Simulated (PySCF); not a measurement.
The PySCF input:
```python
from pyscf import gto, scf, dft

mol = gto.M(
    atom='''
C    -1.407009   -0.234989    0.355862
O    -0.143760   -0.854520    0.154963
C     0.928519   -0.021311   -0.005850
O     0.986601    1.053255   -0.699545
H    -1.567321    0.539182   -0.399844
H    -2.145792   -1.030463    0.270004
H    -1.475726    0.215836    1.351834
H     1.317048    0.223361    1.034594
''',
    basis='3-21g',
    charge=0,
    spin=2,
    verbose=4,
)

mf = dft.UKS(mol)
mf.xc = 'r2scan'
mf.kernel()
```

Question: Predict the dipole moment from R2SCAN/3-21G (PySCF).

Answer: 2.42 D

Question: What total energy does R2SCAN/3-21G give?

Answer: -227.5114 Eh

Question: Give the HOMO energy at the level R2SCAN/3-21G.

Answer: -3.58 eV

Question: Give the nuclear repulsion energy at the level R2SCAN/3-21G.

Answer: 119.0614 Eh

Question: Give the <S^2> at the level R2SCAN/3-21G.

Answer: 2.005

Question: Estimate the number of basis functions that R2SCAN/3-21G returns for this input.

Answer: 44

These values belong to the state on which the SCF converged, which isn't shown to be the lowest.
